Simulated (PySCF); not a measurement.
Problem. Give a PBE0-D3(BJ)/def2-SVP geometry of `C#CC(=C)BC`.

Solution. 
```
atom  x, y, z in Å
C1     1.653    1.972    0.150
C2     1.224    0.835    0.150
C3     0.659   -0.479    0.130
C4     1.437   -1.573    0.307
B5    -0.880   -0.670   -0.086
C6    -1.884    0.501   -0.287
H7     2.046    2.971    0.153
H8     0.991   -2.571    0.284
H9     2.516   -1.504    0.482
H10   -1.271   -1.820   -0.126
H11   -1.479    1.500   -0.071
H12   -2.177    0.479   -1.356
H13   -2.824    0.342    0.267
```

Any rigid rotation of these coordinates is as good. Atoms count from 1 in this order. The C–C distances run from 1.215 Å (C1≡C2, drawn triple) to 1.430 Å (C2–C3, drawn single), a spread of 0.215 Å. Of the pairs four or more bonds apart, C2···H11 is among the closest relative to their van der Waals radii: 2.79 Å, 96 % of the sum of Bondi's values. B5 (three-coordinate boron) is planar (angles 124.0°, 120.1° and 115.9°, sum 360.0°, 0.01 Å off the plane of its three neighbours). The 6 heavy atoms lie in one plane (0.003 Å rms).

Bonds between heavy atoms (Å): C1≡C2 1.215, C2–C3 1.430, C3=C4 1.354, C3–B5 1.566, B5–C6 1.556.

Computed with PBE0-D3(BJ)/def2-SVP geometry optimisation, gas phase (PySCF 2.14.0).

PBE0-D3(BJ)/def2-SVP frequencies: not computed here. One conformer, not necessarily the lowest (C2–C3–B5–C6 0°).

Run time: the PBE0-D3(BJ)/def2-SVP geometry optimisation behind this (13 atoms in its input) took 43 s of wall time on one thread of Arm Neoverse V1, with a peak memory of 0.51 GiB. The host was shared with other jobs, which can slow a run.
